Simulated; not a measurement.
Two members of one family (InSb nanocrystals, H-capped) that differ in charge, which shifts all levels, computed with an electronic-structure code in the gas phase; def2 core potentials for In, Sb, no spin–orbit coupling. The two geometries come from different levels. The structures are stationary points that may keep the symmetry of their start.

First: In4Sb5H16⁺, cut from zinc blende (singlet, charge 1, r2SCAN-D4/def2-SVP geometry).

```xyz
25

Sb    2.7497    0.3695   -1.4300
Sb   -0.6450    3.0362   -0.2934
Sb   -1.3832   -0.7930   -2.2695
Sb    0.9548   -2.8614    0.7951
Sb   -2.4418   -0.1962    1.9321
In    0.3483    1.4954   -2.4772
In    3.2755   -1.0842    1.0670
In   -1.0910    2.3437    2.5253
In   -1.7674   -2.3122    0.1432
H     3.8524    1.6550   -1.5541
H     3.3565   -0.5149   -2.7482
H     0.3047    4.4433   -0.3629
H    -2.0517    3.7385   -0.9393
H    -0.9815   -1.8744   -3.5153
H    -2.9106   -0.3559   -2.8670
H     1.3366   -4.1495   -0.2449
H     0.8207   -3.8016    2.2037
H    -4.0774    0.0933    1.5714
H    -2.7234   -1.0160    3.3925
H     0.3937    2.2186   -4.0319
H     4.6308   -2.0690    0.7321
H     2.7792    0.0234    2.2747
H    -2.3340    3.3932    3.0454
H     0.4573    1.8491    3.0593
H    -2.8531   -3.6311   -0.0080
```

```tsv
level	HOMO (eV)	LUMO (eV)	gap (eV)
PBE-D4/def2-SVP	-9.22	-5.46	3.76
r2SCAN-D4/def2-TZVP	-9.48	-5.34	4.14
PBE0-D4/def2-SVP	-10.14	-4.70	5.44
PBE0-D4/def2-TZVP	-10.15	-4.76	5.38
ωB97X-V/def2-TZVP	-12.13	-2.93	9.19
```

Second: In5Sb5H18, cut from wurtzite, disc (singlet, charge 0, PBE-D4/def2-SVP geometry).

Cartesian coordinates in Å:
```
Sb -3.8269 1.8824 -1.6544
In -2.0925 3.2947 0.2424
Sb 0.0877 1.4097 0.4979
In 2.4291 2.4449 1.8471
Sb 4.3856 0.3385 1.2623
In -4.9408 -0.7889 -1.8695
Sb -2.3480 -1.9344 -1.1236
In -0.6214 -1.2641 1.0796
Sb 1.7552 -2.7058 0.3326
In 4.4553 -2.5565 1.4639
H -5.1851 2.9141 -1.8956
H -3.1691 2.1699 -3.2167
H -1.4954 4.6585 -0.6563
H -2.9846 3.2575 1.7346
H 0.6204 1.1775 -1.1255
H 2.9890 3.8166 0.9364
H 2.1474 2.2905 3.5567
H 4.9682 0.6446 -0.3262
H 5.8431 0.8341 2.0335
H -5.2042 -1.1830 -3.5411
H -5.9474 -1.0463 -0.4784
H -1.3030 -1.6026 -2.4487
H -2.2901 -3.6439 -1.3253
H -1.2578 -1.7155 2.6326
H 1.9168 -2.2059 -1.3047
H 1.2817 -4.3152 -0.0588
H 4.2505 -2.9702 3.1377
H 5.5364 -3.2010 0.2675
```

Problem. Estimate how these quantities change from the first to the second (second minus first).

Solution. 
```json
{"level": "PBE-D4/def2-SVP", "Δ HOMO (eV)": "3.42", "Δ LUMO (eV)": "2.85", "Δ gap (eV)": "-0.57"}
{"level": "r2SCAN-D4/def2-TZVP", "Δ HOMO (eV)": "3.41", "Δ LUMO (eV)": "2.80", "Δ gap (eV)": "-0.61"}
{"level": "PBE0-D4/def2-SVP", "Δ HOMO (eV)": "3.47", "Δ LUMO (eV)": "2.75", "Δ gap (eV)": "-0.72"}
{"level": "PBE0-D4/def2-TZVP", "Δ HOMO (eV)": "3.45", "Δ LUMO (eV)": "2.73", "Δ gap (eV)": "-0.71"}
{"level": "ωB97X-V/def2-TZVP", "Δ HOMO (eV)": "3.54", "Δ LUMO (eV)": "2.62", "Δ gap (eV)": "-0.92"}
```

Wall-clock times: PBE-D4/def2-SVP single point (2 runs, 25 to 28 atoms), 4.2 to 13 s each; PBE0-D4/def2-SVP single point (2 runs, 25 to 28 atoms), 7 to 12 s each; r2SCAN-D4/def2-TZVP single point (2 runs, 25 to 28 atoms), 8.6 to 12 s each; PBE0-D4/def2-TZVP single point (8 runs, 25 to 28 atoms), 4.5 to 25 s each; wB97X-V/def2-TZVP single point (4 runs, 25 to 28 atoms), 9.5 to 35 s each; PBE-D4/def2-SVP relaxation (28 atoms), 47 s; r2SCAN-D4/def2-SVP relaxation (25 atoms), 1.7 min. They ran on one NVIDIA H100 GPU, with 2 threads of AMD EPYC 7R13. Launch command of the longest: `dft run in.yaml --threads 2 --pin off --events-out ev --progress --plain --max-ram 32768MiB --backend cuda --devices 0, --max-vram 18GiB`. The times give a sense of scale, and aren't a controlled comparison. The hosts and some GPUs were shared, and the program was a development build.
